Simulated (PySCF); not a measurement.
B(Cl)(OH)2(NH3) (BClH5NO2), SMILES N.OB(O)Cl (of its parts, which are bonded in the computed structure), neutral, multiplicity 1. Atoms are numbered in the order given.

```xyz
10

B     -0.1465    -0.4011     0.0477
Cl    -0.0487     1.5159     0.2237
O      0.1024    -1.0352     1.2812
H      0.3146    -0.3895     1.9634
O     -1.2210    -0.8823    -0.7175
H     -1.9896    -1.0241    -0.1537
N      1.1398    -0.6830    -0.9706
H      1.2892    -1.6925    -1.0526
H      1.9884    -0.2366    -0.6185
H      0.9274    -0.3012    -1.8952
```
Charge 0, spin multiplicity 1.

The structure is a stationary point at B3LYP-D3(BJ)/def2-SVP. The structure was generated by enumeration; whether it is a known compound was not checked. One conformer was computed; it need not be the lowest.

These are PBE/pcSseg-1 in PySCF values and carry that method's errors.

GIAO shieldings, no solvent; atoms listed in one row are averaged. δ = σ(ref) − σ: ¹¹B against BF3 (σ = 83.9 ppm); ³⁵Cl against HCl (σ = 936.5 ppm); ¹⁷O against H2O (σ = 334.3 ppm); ¹H against TMS (σ = 31.49 ppm); ¹⁵N against NH3 (σ = 267.0 ppm), references at their B3LYP-D3(BJ)/def2-TZVP geometries, non-relativistic (without spin–orbit terms, shifts of atoms bonded to Cl or Br come out too high).

Problem. Estimate the chemical shifts. (The exact figures need the calculation; the answer reports its results.)

Solution. 
| nucleus | atoms | count | δ (ppm) |
|---|---|---|---|
| ¹¹B | B1 | 1 | -8.8 |
| ³⁵Cl | Cl2 | 1 | 69.7 |
| ¹⁷O | O3 | 1 | 94.1 |
| ¹⁷O | O5 | 1 | 90.0 |
| ¹H | H8, H9, H10 | 3 | 2.88 |
| ¹H | H4 | 1 | 1.60 |
| ¹H | H6 | 1 | 1.48 |
| ¹⁵N | N7 | 1 | 78.3 |
